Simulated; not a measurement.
Q: These are the eigenvalues of the occupied orbitals of an atom or ion with whole-number occupations (eV). Calculated with a radial shooting solver on a logarithmic mesh with Libxc functionals: scalar-relativistic Kohn-Sham, PBE, spin-unpolarised, spherical densities, point nucleus.

| orbital | eigenvalue |
|---|---|
| 1s | -138987.6 |
| 2s | -29176.24 |
| 2p | -24211.67 |
| 3s | -9758.448 |
| 3p | -8390.371 |
| 3d | -7357.117 |
| 4s | -4490.796 |
| 4p | -3995.396 |
| 4d | -3585.419 |

Which element is it, and in what charge state? The configuration may be excited.

A: Z = 98, californium, charge +57: Cf57+ in [Kr] 4d5. The list shows which subshells hold electrons but not how many an open one holds; the 1s level, -5107.7 hartree, gives Z - s = 101.1 by -(Z - s)^2/2, which with screening and relativity narrows Z to a few neighbours, and the depths of the outer levels then fix element, charge and occupations together.

The calculation behind this took 0.12 s (wall time) on one thread (processor not recorded).
